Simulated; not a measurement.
Program: an electronic-structure code.

Input file:

```yaml
accuracy: low
crystal:
  lattice:
    - [6.87, 0.0, 0.0]
    - [3.435, 5.949595, 0.0]
    - [0.0, 0.0, 17.58843]
  atoms:
    - { symbol: Be, position: [0.0, 0.0, 0.0568556] }
    - { symbol: Be, position: [0.3333333, 0.0, 0.0568556] }
    - { symbol: Be, position: [0.6666667, 0.0, 0.0568556] }
    - { symbol: Be, position: [0.0, 0.3333333, 0.0568556] }
    - { symbol: Be, position: [0.3333333, 0.3333333, 0.0568556] }
    - { symbol: Be, position: [0.6666667, 0.3333333, 0.0568556] }
    - { symbol: Be, position: [0.0, 0.6666667, 0.0568556] }
    - { symbol: Be, position: [0.3333333, 0.6666667, 0.0568556] }
    - { symbol: Be, position: [0.6666667, 0.6666667, 0.0568556] }
    - { symbol: Be, position: [-0.1111111, 0.2222222, 0.1588667] }
    - { symbol: Be, position: [0.2222222, 0.2222222, 0.1588667] }
    - { symbol: Be, position: [0.5555556, 0.2222222, 0.1588667] }
    - { symbol: Be, position: [-0.1111111, 0.5555556, 0.1588667] }
    - { symbol: Be, position: [0.2222222, 0.5555556, 0.1588667] }
    - { symbol: Be, position: [0.5555556, 0.5555556, 0.1588667] }
    - { symbol: Be, position: [-0.1111111, 0.8888889, 0.1588667] }
    - { symbol: Be, position: [0.2222222, 0.8888889, 0.1588667] }
    - { symbol: Be, position: [0.5555556, 0.8888889, 0.1588667] }
    - { symbol: Be, position: [0.0, 0.0, 0.2608777] }
    - { symbol: Be, position: [0.3333333, 0.0, 0.2608777] }
    - { symbol: Be, position: [0.6666667, 0.0, 0.2608777] }
    - { symbol: Be, position: [0.0, 0.3333333, 0.2608777] }
    - { symbol: Be, position: [0.3333333, 0.3333333, 0.2608777] }
    - { symbol: Be, position: [0.6666667, 0.3333333, 0.2608777] }
    - { symbol: Be, position: [0.0, 0.6666667, 0.2608777] }
    - { symbol: Be, position: [0.3333333, 0.6666667, 0.2608777] }
    - { symbol: Be, position: [0.6666667, 0.6666667, 0.2608777] }
    - { symbol: "N", position: [0.5482618, 0.8928143, 0.4501306] }
    - { symbol: O, position: [0.5482618, 0.8928143, 0.5172202] }
basis:
  ecutwfc: 420.0
kpoints:
  mp_grid: { grid: [3, 3, 1] }
hamiltonian:
  xc: pbe
scf:
  occupations: { method: fermi_dirac, width: 0.05 }
  lower_state_search: "off"
  max_iter: 67
md:
  timestep: 1.5
  n_steps: 25
  ensemble: nve
  initial_velocities: zero
  seed: 806448
  initial_site_velocities:
    - { site: 27, velocity: [0.00729, 0.0, -0.008688] }
    - { site: 28, velocity: [0.00729, 0.0, -0.008688] }
  constraints: [{ sites: [0, 1, 2, 3, 4, 5, 6, 7, 8] }]
  dt: 0.5
```

Launched with:

```bash
$ dft run input.yaml --threads 2 --pin off --max-ram 5120MiB --backend cpu --events-out ev --progress --plain --runs-dir out
```

Question: What does the program answer?

Answer: The program refused the input.

```
Error: YAML parse error: error: line 57 column 3: unknown field `dt`, expected one of timestep, n_steps, ensemble, temperature, temperature_schedule, friction, pressure, stress_2d, fix_cell, beads, quantum_up_to, nose_hoover, initial_velocities, initial_site_velocities, seed, constraints, density_extrapolation, masses
  --> <input>:57:3
   |
55 |     - { site: 28, velocity: [0.00729, 0.0, -0.008688] }
56 |   constraints: [{ sites: [0, 1, 2, 3, 4, 5, 6, 7, 8] }]
57 |   dt: 0.5
   |   ^ unknown field `dt`, expected one of timestep, n_steps, ensemble, temperature, temperature_schedule, friction, pressure, stress_2d, fix_cell, beads, quantum_up_to, nose_hoover, initial_velocities, initial_site_velocities, seed, constraints, density_extrapolation, masses
58 | checkpoint: { write: ck, compress: false, write_wavefunctions: fals…
```

The PBE dynamics run behind this (29 atoms in its input) lasted 0.01 s of wall time on 2 threads of Intel Xeon 6975P-C (Granite Rapids). The host was shared, so the time is rough. The program was a development build.
